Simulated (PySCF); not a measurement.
## `C[C@H]([AlH3-])CCl`, [C$_{3}$H$_{9}$AlCl]-, charge -1

Geometry:
```tsv
atom	x (Å)	y (Å)	z (Å)
C1	-0.368	1.476	0.223
C2	-0.287	-0.040	0.379
Al3	1.708	-0.702	0.294
C4	-1.020	-0.752	-0.677
Cl5	-2.875	-0.420	-0.720
H6	-1.397	1.845	0.305
H7	0.027	1.774	-0.749
H8	0.235	1.958	0.993
H9	-0.719	-0.310	1.358
H10	1.662	-2.290	0.521
H11	2.480	0.072	1.461
H12	2.257	-0.319	-1.165
H13	-0.720	-0.458	-1.680
H14	-0.984	-1.834	-0.566
```

Total charge -1.

The calculation used GIAO PBE/aug-pcSseg-1 magnetisability, rotational g tensor and spin-rotation constants, non-relativistic, gas phase (PySCF 2.14.0). Geometry: GFN2-xTB.

For an ion the centre-of-mass motion in the field is neglected.

Task: Give the nuclear spin-rotation constants along the inertial axes (H = +C I·J) beside the isotropic shieldings.

Result: Rotational constants 6.1842, 1.3118, 1.1404 GHz. A star marks the isotopologue with that one atom substituted, in its own axes.
```csv
atom,isotope,Caa (kHz),Cbb (kHz),Ccc (kHz),mean (kHz),σ (ppm)
Al3,27Al,3.267,0.748,0.677,1.564,438.8
Cl5,35Cl,0.295,0.437,0.228,0.320,822.1
H6,1H,0.118,-0.086,-0.098,-0.022,29.6
H7,1H,-0.659,-0.120,0.043,-0.245,31.0
H8,1H,-0.187,-0.057,-0.081,-0.108,30.2
H9,1H,-0.563,-0.141,0.058,-0.215,30.5
H10,1H,-0.355,0.033,-0.050,-0.124,27.9
H11,1H,-0.112,-0.025,-0.045,-0.060,27.8
H12,1H,-0.359,-0.081,0.045,-0.132,28.1
H13,1H,-0.662,-0.100,0.102,-0.220,27.0
H14,1H,-0.615,0.084,-0.053,-0.195,26.4
C1,13C*,1.053,0.189,0.173,0.472,161.6
C2,13C*,1.031,0.279,0.192,0.501,145.6
C4,13C*,1.169,0.324,0.343,0.612,103.1
```
For the geometry as given, no vibrational averaging.

Task: How do the rotational constants and the g tensor change when H6, H7, H8, H9, H10, H11, H12, H13, H14 are replaced by deuterium?

Result: Constants 4.5284, 1.2010, 1.0305 GHz; g -0.0457, -0.0311, -0.0286, against -0.0624, -0.0344, -0.0320 before.

Timing: the PySCF run behind this (14 atoms in its input) took 68 s of wall time on one thread of Arm Neoverse N1, with a peak memory of 0.75 GiB. The host was shared, so the time is rough.
